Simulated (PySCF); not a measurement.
Two species compared at the same levels of theory.

First species: C₅H₄FO (charge +1).
Numbering: `[F:1][c:2]1[cH:3][cH:4][o+:5][cH:6][cH:7]1` (hydrogens: H8 on C3; H9 on C4; H10 on C6; H11 on C7)

Second species: C6H3O2 (charge -1).
Cartesian coordinates in Å at the GFN2-xTB level; atoms count from 1:
```xyz
11
C6H3O2 angstrom
C     -2.1952    2.0951    0.3912
C     -1.1479    1.0995    0.2799
C     -0.2767    0.2676    0.1870
C      0.7043   -0.6696    0.0858
C      1.5777   -1.5073   -0.0053
C      2.6722   -2.5506   -0.1211
O      3.8046   -2.0842   -0.2967
O      2.2774   -3.7189   -0.0240
H     -3.1772    1.6158    0.4091
H     -2.0739    2.6729    1.3107
H     -2.1599    2.7825   -0.4576
```

Levels: PBE0/def2-SVPD for HOMO energy, LUMO energy, HOMO–LUMO gap, static isotropic polarisability and electronic spatial extent ⟨r²⟩ about the centre of nuclear charge; TDDFT PBE0/def2-SVPD for lowest singlet excitation; TDA PBE0/def2-SVPD for lowest triplet excitation (Tamm–Dancoff); GFN2-xTB for rotational constant A and rotational constant C. Geometries: GFN2-xTB. Each species is one conformer at its optimised geometry, gas phase, non-relativistic unless stated; the electronic structure was computed with PySCF and density fitting.

```tsv
property	column X	column Y
HOMO energy	-14.36 eV	-2.14 eV
LUMO energy	-8.01 eV	2.97 eV
HOMO–LUMO gap	6.35 eV	5.11 eV
lowest singlet excitation	5.62 eV	3.70 eV
lowest triplet excitation (Tamm–Dancoff)	3.93 eV	3.46 eV
static isotropic polarisability	53.2 au	99.5 au
electronic spatial extent ⟨r²⟩ about the centre of nuclear charge	602 bohr²	1735 bohr²
rotational constant A	6.001 GHz	11.541 GHz
rotational constant C	1.801 GHz	0.615 GHz
```

Problem. Which column belongs to which species?

Solution. Column X is the first species and column Y the second. The first has 11 atoms and 50 electrons, the second 11 and 56; their charges are +1 and -1, their HOMO energies -14.36 eV and -2.14 eV.

Problem. How does each property change from the first species to the second?

Solution. HOMO energy +12.22 eV; LUMO energy +10.98 eV; HOMO–LUMO gap -1.24 eV; lowest singlet excitation -1.92 eV; lowest triplet excitation (Tamm–Dancoff) -0.47 eV; static isotropic polarisability +46.3 au; electronic spatial extent ⟨r²⟩ about the centre of nuclear charge +1133 bohr²; rotational constant A +5.540 GHz; rotational constant C -1.186 GHz.

On the first: The principal polarisabilities are 31.6, 63.6 and 64.3 au; their mean is the isotropic value. The polarisability is 7.88 Å³ as a volume (1 au = 0.148185 Å³), or 1.06 au for each of the 50 electrons.

On the second: The vertical singlet–triplet gap S1 − T1 is 0.24 eV (TDDFT singlet less Tamm–Dancoff triplet). The principal polarisabilities are 52.9, 67.7 and 177.8 au; their mean is the isotropic value.

Cost: of two timed runs behind this (TDDFT PBE0/def2-SVPD; inputs of 11 atoms), the shorter took 19 s of wall time and the longer 29 s, on one thread of Arm Neoverse V1 or Intel Xeon Platinum 8488C. The hosts were shared, so the times are rough.
